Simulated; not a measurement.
**Nudged elastic band run: BClFH$_{6}$NSi**

Input file:

```yaml
crystal:
  periodic: [false, false, false]
  atoms:
    - { symbol: B, position_ang: [0.080841, -0.089594, 0.299045] }
    - { symbol: H, position_ang: [0.251351, 0.575828, 1.28752] }
    - { symbol: Cl, position_ang: [1.398449, 0.236679, -0.999358] }
    - { symbol: F, position_ang: [-1.190799, -0.099118, -0.215794] }
    - { symbol: "N", position_ang: [0.357116, -1.680098, 0.737321] }
    - { symbol: H, position_ang: [0.447112, -2.208659, -0.135891] }
    - { symbol: Si, position_ang: [1.786506, -1.946432, 1.845559] }
    - { symbol: H, position_ang: [1.856534, -3.403106, 2.118897] }
    - { symbol: H, position_ang: [2.988572, -1.469324, 1.144098] }
    - { symbol: H, position_ang: [1.487528, -1.196526, 3.08112] }
    - { symbol: H, position_ang: [-0.51321, -1.99655, 1.175781] }
basis:
  gaussian: { orbitals: "6-31G*" }
hamiltonian:
  xc: b3lyp
  dispersion: d4
neb:
  order_check: false
  images: 5
  f_tol: 0.5
  max_iterations: 60
  final_atoms:
    - { symbol: B, position_ang: [0.55244586, -0.53335015, -0.48833193] }
    - { symbol: H, position_ang: [-1.66537438, -0.40704951, 2.75981141] }
    - { symbol: Cl, position_ang: [1.74404737, 0.79421505, -0.51930058] }
    - { symbol: F, position_ang: [-0.49775827, -0.44771854, -1.30145789] }
    - { symbol: "N", position_ang: [0.72831063, -1.62890689, 0.37048884] }
    - { symbol: H, position_ang: [0.00041948, -2.33532087, 0.31206573] }
    - { symbol: Si, position_ang: [2.04843408, -1.94617057, 1.5002716] }
    - { symbol: H, position_ang: [1.72255436, -3.25161258, 2.12988387] }
    - { symbol: H, position_ang: [3.34886192, -2.04159543, 0.79338125] }
    - { symbol: H, position_ang: [2.13112364, -0.89227341, 2.53996291] }
    - { symbol: H, position_ang: [-1.16306469, -0.58711709, 2.24152279] }
  initial_path:
    images:
      - { positions_ang: [[0.080841, -0.089594, 0.299045], [0.251351, 0.575828, 1.28752], [1.398449, 0.236679, -0.999358], [-1.190799, -0.099118, -0.215794], [0.357116, -1.680098, 0.737321], [0.447112, -2.208659, -0.135891], [1.786506, -1.946432, 1.845559], [1.856534, -3.403106, 2.118897], [2.988572, -1.469324, 1.144098], [1.487528, -1.196526, 3.08112], [-0.51321, -1.99655, 1.175781]] }
      - { positions_ang: [[0.04427994, -0.06308104, 0.20357564], [0.15964346, 0.37628781, 1.37587197], [1.45847099, 0.16855209, -0.97368605], [-1.18514768, -0.07580984, -0.35845512], [0.37103726, -1.69274933, 0.68502206], [0.24754851, -2.32227435, -0.01694555], [1.77927081, -1.95451165, 1.81583398], [1.95045951, -3.39605805, 2.00379198], [2.96382911, -1.36913045, 1.2119372], [1.43805703, -1.31910223, 3.08491333], [-0.27744894, -1.62902295, 1.30643856]] }
      - { positions_ang: [[0.00771888, -0.03656808, 0.10810629], [0.06793592, 0.17674762, 1.46422394], [1.51849297, 0.10042518, -0.9480141], [-1.17949637, -0.05250169, -0.50111625], [0.38495853, -1.70540066, 0.63272311], [0.04798502, -2.43588971, 0.1019999], [1.77203561, -1.9625913, 1.78610897], [2.04438502, -3.3890101, 1.88868696], [2.93908623, -1.26893691, 1.2797764], [1.38858605, -1.44167846, 3.08870666], [-0.04168788, -1.26149591, 1.43709612]] }
      - { positions_ang: [[-0.02884217, -0.01005512, 0.01263693], [-0.02377161, -0.02279257, 1.55257591], [1.57851496, 0.03229827, -0.92234215], [-1.17384505, -0.02919353, -0.64377737], [0.39887979, -1.71805198, 0.58042417], [-0.15157846, -2.54950506, 0.22094535], [1.76480042, -1.97067094, 1.75638395], [2.13831053, -3.38196215, 1.77358194], [2.91434334, -1.16874336, 1.3476156], [1.33911508, -1.56425469, 3.09249999], [0.19407318, -0.89396886, 1.56775368]] }
      - { positions_ang: [[0.1649205, -0.1844868, -0.15435269], [-0.57097254, -0.15087821, 1.95498774], [1.63369243, 0.28627053, -0.78799496], [-0.94848279, -0.16870186, -0.86300421], [0.50869007, -1.68833695, 0.51044573], [-0.10091248, -2.47811033, 0.25131881], [1.85934497, -1.96250415, 1.67101317], [1.99972514, -3.3385123, 1.89234925], [3.05918287, -1.45969405, 1.16287081], [1.60311793, -1.34026093, 2.90832096], [-0.25830611, -0.79168494, 1.79234339]] }
      - { positions_ang: [[0.35868318, -0.35891847, -0.32134231], [-1.11817346, -0.27896386, 2.35739958], [1.6888699, 0.54024279, -0.65364777], [-0.72312053, -0.3082102, -1.08223105], [0.61850035, -1.65862192, 0.44046728], [-0.0502465, -2.4067156, 0.28169227], [1.95388952, -1.95433736, 1.58564238], [1.86113975, -3.29506244, 2.01111656], [3.2040224, -1.75064474, 0.97812603], [1.86712079, -1.11626717, 2.72414194], [-0.7106854, -0.68940101, 2.01693309]] }
      - { positions_ang: [[0.55244586, -0.53335015, -0.48833193], [-1.66537438, -0.40704951, 2.75981141], [1.74404737, 0.79421505, -0.51930058], [-0.49775827, -0.44771854, -1.30145789], [0.72831063, -1.62890689, 0.37048884], [0.00041948, -2.33532087, 0.31206573], [2.04843408, -1.94617057, 1.5002716], [1.72255436, -3.25161258, 2.12988387], [3.34886192, -2.04159543, 0.79338125], [2.13112364, -0.89227341, 2.53996291], [-1.16306469, -0.58711709, 2.24152279]] }
```

Launched with:

```bash
$ dft run input.yaml --threads 2 --pin off --max-ram 3072MiB --backend cpu --events-out ev --progress --plain --runs-dir out
```

Output, in part (warnings, iteration lines, the closing report on the highest movable image, with atoms numbered from 0):

```
NEB end point (image 0): max|allowed force component| = 1.173e-2 eV/Å (the criterion of neb.relax_end_points is 1.000e-1)
NEB end point (image 6): max|allowed force component| = 2.135e-2 eV/Å (the criterion of neb.relax_end_points is 1.000e-1)
NEB iter   1: max|band force component| = 7.264e0 eV/Å  barrier→ = 4.8467 eV  barrier← = 5.1322 eV  Δτ_max = 0.2000 Å  (182 SCF iters)
NEB iter   2: max|band force component| = 4.894e0 eV/Å  barrier→ = 3.3871 eV  barrier← = 3.6727 eV  Δτ_max = 0.2000 Å  (149 SCF iters)
NEB iter   3: max|band force component| = 3.638e0 eV/Å  barrier→ = 2.7469 eV  barrier← = 3.0324 eV  Δτ_max = 0.2000 Å  (146 SCF iters)
NEB iter   4: max|band force component| = 2.817e0 eV/Å  barrier→ = 2.5330 eV  barrier← = 2.8186 eV  Δτ_max = 0.2000 Å  (139 SCF iters)
NEB iter   5: max|band force component| = 5.500e0 eV/Å  barrier→ = 2.1788 eV  barrier← = 2.4643 eV  Δτ_max = 0.1015 Å  (137 SCF iters)
NEB iter   6: max|band force component| = 1.847e0 eV/Å  barrier→ = 1.4392 eV  barrier← = 1.7248 eV  Δτ_max = 0.2000 Å  (131 SCF iters)
NEB iter   7: max|band force component| = 1.566e0 eV/Å  barrier→ = 0.9165 eV  barrier← = 1.2021 eV  Δτ_max = 0.2000 Å  (128 SCF iters)
NEB iter   8: max|band force component| = 1.040e0 eV/Å  barrier→ = 0.6310 eV  barrier← = 0.9166 eV  Δτ_max = 0.1990 Å  (135 SCF iters)
NEB iter   9: max|band force component| = 8.475e-1 eV/Å  barrier→ = 0.9547 eV  barrier← = 1.2403 eV  Δτ_max = 0.1994 Å  (135 SCF iters)
NEB iter  10: max|band force component| = 1.731e0 eV/Å  barrier→ = 1.1642 eV  barrier← = 1.4498 eV  Δτ_max = 0.1003 Å  (133 SCF iters)
NEB iter  11: max|band force component| = 2.301e0 eV/Å  barrier→ = 1.4327 eV  barrier← = 1.7183 eV  CI = image 3  Δτ_max = 0.2000 Å  (132 SCF iters)
NEB iter  12: max|band force component| = 1.663e0 eV/Å  barrier→ = 1.5925 eV  barrier← = 1.8781 eV  CI = image 3  Δτ_max = 0.2000 Å  (134 SCF iters)
NEB iter  13: max|band force component| = 1.653e0 eV/Å  barrier→ = 2.0000 eV  barrier← = 2.2856 eV  CI = image 3  Δτ_max = 0.2000 Å  (135 SCF iters)
NEB iter  14: max|band force component| = 5.830e0 eV/Å  barrier→ = 2.7308 eV  barrier← = 3.0164 eV  CI = image 3  Δτ_max = 0.0998 Å  (138 SCF iters)
NEB iter  15: max|band force component| = 6.198e0 eV/Å  barrier→ = 2.4284 eV  barrier← = 2.7140 eV  CI = image 3  Δτ_max = 0.1963 Å  (133 SCF iters)
NEB iter  16: max|band force component| = 1.264e0 eV/Å  barrier→ = 1.9456 eV  barrier← = 2.2312 eV  CI = image 3  Δτ_max = 0.2000 Å  (136 SCF iters)
NEB iter  17: max|band force component| = 3.326e0 eV/Å  barrier→ = 1.8638 eV  barrier← = 2.1493 eV  CI = image 3  Δτ_max = 0.1012 Å  (134 SCF iters)
NEB iter  18: max|band force component| = 5.554e-1 eV/Å  barrier→ = 1.8308 eV  barrier← = 2.1164 eV  CI = image 3  Δτ_max = 0.0638 Å  (129 SCF iters)
NEB iter  19: max|band force component| = 2.406e-1 eV/Å  barrier→ = 1.8170 eV  barrier← = 2.1026 eV  CI = image 3  Δτ_max = 0.0000 Å  (258 SCF iters)
Total energy: -25383.29814613 eV, -932.8190014529 hartree
Atom 0 at     0.066474    -0.296805     0.159728 Å, force    -0.006320    -0.038497    -0.010875 eV/Å
Atom 1 at    -0.682741     0.147266     1.256960 Å, force    -0.093827     0.076931     0.111036 eV/Å
Atom 2 at     1.439133     0.897422     0.018248 Å, force    -0.079031    -0.036091     0.023814 eV/Å
Atom 3 at    -0.798106    -0.391282    -0.875021 Å, force     0.087518     0.020985     0.046912 eV/Å
Atom 4 at     0.443464    -1.676645     0.767857 Å, force     0.075829    -0.123804     0.021785 eV/Å
Atom 5 at    -0.060651    -2.428274     0.298227 Å, force     0.044820    -0.000603     0.080551 eV/Å
Atom 6 at     1.944605    -2.087759     1.623294 Å, force    -0.025667    -0.039003    -0.095715 eV/Å
Atom 7 at     1.755996    -3.462798     2.150925 Å, force     0.000829    -0.009438    -0.003695 eV/Å
Atom 8 at     3.144940    -2.049322     0.754451 Å, force    -0.008879    -0.001587     0.004121 eV/Å
Atom 9 at     2.089230    -1.130073     2.742118 Å, force     0.014509     0.017156     0.015513 eV/Å
Atom 10 at    -0.392345    -0.798630     1.441512 Å, force    -0.009782     0.133951    -0.193448 eV/Å
Dipole moment:    -0.115627    -0.605321     0.366249 e Å
```

It converged. The threshold of 0.5 eV/Å is loose, so the images may lie well off the minimum-energy path. A structure lower than the first end lies on the path between it and the top, so the climb from that side starts below the end, which may itself be a saddle point or a shallow side well. Neighbouring images differ by up to 1.9 eV, so the band resolves the path poorly. The order of the stationary point at the top wasn't checked. The orbitals stay closed-shell, which can raise the energy where a bond breaks towards radicals; this wasn't checked here.

Final band (atoms are numbered from 1 in the order of the input):

| image | path coordinate (Å) | energy (kcal/mol) | B1–H2 (Å) | N5–H11 (Å) | H2–H11 (Å) |
| --- | --- | --- | --- | --- | --- |
| 0 | 0.00 | 0.0 | 1.20 | 1.02 | 2.69 |
| 1 | 1.29 | -0.3 | 1.20 | 1.02 | 2.64 |
| 2 | 2.57 | 1.0 | 1.20 | 1.02 | 2.30 |
| 3 | 3.86 | 41.9 | 1.40 | 1.39 | 1.01 |
| 4 | 4.99 | -3.1 | 2.51 | 2.38 | 0.74 |
| 5 | 6.12 | -6.4 | 3.55 | 2.83 | 0.74 |
| 6 | 7.25 | -6.6 | 3.94 | 2.86 | 0.74 |

Time of the run: 4.5 min on 2 threads of Arm Neoverse V1, with other jobs on the host, peak memory 0.21 GiB.
